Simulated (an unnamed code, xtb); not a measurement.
Molecule: C$_{4}$H$_{12}$Mo, net charge 0, singlet state. This is an excited singlet: at this geometry the triplet lies 0.62 eV lower at RI-MP2/CBS(def2-TZVPPD,def2-QZVPPD)+[CCSD(T)-MP2]/def2-TZVPPD. SMILES: [CH3][Mo]([CH3])([CH3])[CH3]

Atoms: Mo1, C2, C3, C4, C5, H6, H7, H8, H9, H10, H11, H12, H13, H14, H15, H16, H17. Bonds: Mo1-C2, Mo1-C3, Mo1-C4, Mo1-C5, C2-H6, C2-H7, C2-H8, C3-H9, C3-H10, C3-H11, C4-H12, C4-H13, C4-H14, C5-H15, C5-H16, C5-H17.

Optimised bond lengths (Å) and angles (degrees) at several levels: GFN-FF with xtb; GFN1-xTB with xtb; HF/def2-TZVP with the unnamed code; PBE/def2-TZVP with the unnamed code; r2SCAN/def2-TZVP with the unnamed code; B3LYP-D3(BJ)/def2-TZVP with the unnamed code; wB97X-V/def2-TZVP with the unnamed code. The HF and DFT runs are restricted closed-shell. The GFN1-xTB run ends with a HOMO-LUMO gap of only 0.005 eV, so xtb's Fermi smearing spreads two electrons over two nearly degenerate orbitals, and its nearly tetrahedral geometry is not that of a closed-shell singlet. GFN-FF is a force field and does not distinguish spin states.

```json
[
 {"coordinate": "Mo1-C2", "GFN-FF": "2.043", "GFN1-xTB": "2.135", "HF/def2-TZVP": "2.112", "PBE/def2-TZVP": "2.069", "r2SCAN/def2-TZVP": "2.062", "B3LYP-D3(BJ)/def2-TZVP": "2.080", "wB97X-V/def2-TZVP": "2.071"},
 {"coordinate": "C2-H6", "GFN-FF": "1.089", "GFN1-xTB": "1.097", "HF/def2-TZVP": "1.087", "PBE/def2-TZVP": "1.104", "r2SCAN/def2-TZVP": "1.097", "B3LYP-D3(BJ)/def2-TZVP": "1.094", "wB97X-V/def2-TZVP": "1.096"},
 {"coordinate": "C2-H8", "GFN-FF": "1.089", "GFN1-xTB": "1.097", "HF/def2-TZVP": "1.097", "PBE/def2-TZVP": "1.118", "r2SCAN/def2-TZVP": "1.111", "B3LYP-D3(BJ)/def2-TZVP": "1.107", "wB97X-V/def2-TZVP": "1.110"},
 {"coordinate": "C2-Mo1-C3", "GFN-FF": "109.3", "GFN1-xTB": "109.1", "HF/def2-TZVP": "114.2", "PBE/def2-TZVP": "112.2", "r2SCAN/def2-TZVP": "112.2", "B3LYP-D3(BJ)/def2-TZVP": "112.8", "wB97X-V/def2-TZVP": "113.0"},
 {"coordinate": "C2-Mo1-C5", "GFN-FF": "109.7", "GFN1-xTB": "110.2", "HF/def2-TZVP": "100.3", "PBE/def2-TZVP": "104.2", "r2SCAN/def2-TZVP": "104.1", "B3LYP-D3(BJ)/def2-TZVP": "102.9", "wB97X-V/def2-TZVP": "102.6"},
 {"coordinate": "Mo1-C2-H6", "GFN-FF": "111.1", "GFN1-xTB": "111.1", "HF/def2-TZVP": "115.5", "PBE/def2-TZVP": "118.1", "r2SCAN/def2-TZVP": "118.3", "B3LYP-D3(BJ)/def2-TZVP": "116.9", "wB97X-V/def2-TZVP": "117.5"},
 {"coordinate": "Mo1-C2-H8", "GFN-FF": "111.0", "GFN1-xTB": "110.9", "HF/def2-TZVP": "100.8", "PBE/def2-TZVP": "92.4", "r2SCAN/def2-TZVP": "92.1", "B3LYP-D3(BJ)/def2-TZVP": "95.3", "wB97X-V/def2-TZVP": "94.7"},
 {"coordinate": "H6-C2-H7", "GFN-FF": "107.8", "GFN1-xTB": "107.8", "HF/def2-TZVP": "108.8", "PBE/def2-TZVP": "109.7", "r2SCAN/def2-TZVP": "109.8", "B3LYP-D3(BJ)/def2-TZVP": "109.7", "wB97X-V/def2-TZVP": "109.6"}
]
```
